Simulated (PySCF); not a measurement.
**Es⁹⁶⁺ (einsteinium, charge +96): PBE0 calculation**

Configuration: [He] 2s1, 2S determinant. All numbers are calculated (PySCF 2.14, the spin-free X2C one-electron Hamiltonian (Gaussian nucleus), in an uncontracted even-tempered set (17 s from 93 bohr⁻², ratio 2.2; 8 p from 140 bohr⁻², ratio 2.4; 5 d from 420 bohr⁻², ratio 2.4; 5 f from 630 bohr⁻², ratio 2.4; 4 g from 950 bohr⁻², ratio 2.4)).

* Total energy: -12926.32 hartree
* One-electron energy: -13064.86 hartree
* Hartree (Coulomb) energy: 244.66 hartree
* Exchange-correlation energy: -106.13 hartree
* ⟨S²⟩: 0.7500
* ⟨L²⟩: 0.000
* Sum of ⟨r⟩: 0.07044 bohr
* Sum of ⟨r²⟩: 0.003177 bohr²

| shell | electrons | mean orbital energy (hartree) | rms radius, mean of both spins (bohr) |
| --- | --- | --- | --- |
| 1s α | 1 | -5642.03825 | 0.0135 |
| 1s β | 1 | -5639.13281 | 0.0135 |
| 2s α | 1 | -1447.41254 | 0.0530 |

Densities and radii are taken from the X2C orbitals without a picture-change correction, which distorts them close to the nucleus.
